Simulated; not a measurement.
Q: Coulomb parameter of the 6d shell of the dubnium ion Db+ in the model configuration [Rn] 5f14 6d2.5 7s1.5, as a second difference U = [E(n + 0.5) + E(n - 0.5) - 2 E(n)] / (0.5)^2 with all orbitals relaxed. "Bare": the charge of the atom changes with n. "Screened": the 7s shell takes up the change at fixed total charge, which measures U(6d,6d) + U(7s,7s) - 2 U(6d,7s). Method: scalar-relativistic Kohn-Sham, BLYP, spin-unpolarised, spherical densities, finite nucleus; Fermi nuclear charge, rms radius 5.96 fm (estimated from 0.836 A^(1/3) + 0.57 fm); computed with a radial shooting solver on a logarithmic mesh with Libxc functionals. Estimate both.

A: U(bare) = 8.369 eV, U(screened by 7s) = 0.301 eV, against the Slater integral F0(6d,6d) = 10.622 eV with frozen orbitals.

Cost: 5 timed runs behind this took 0.18 s of wall time each, on one thread (processor not recorded).
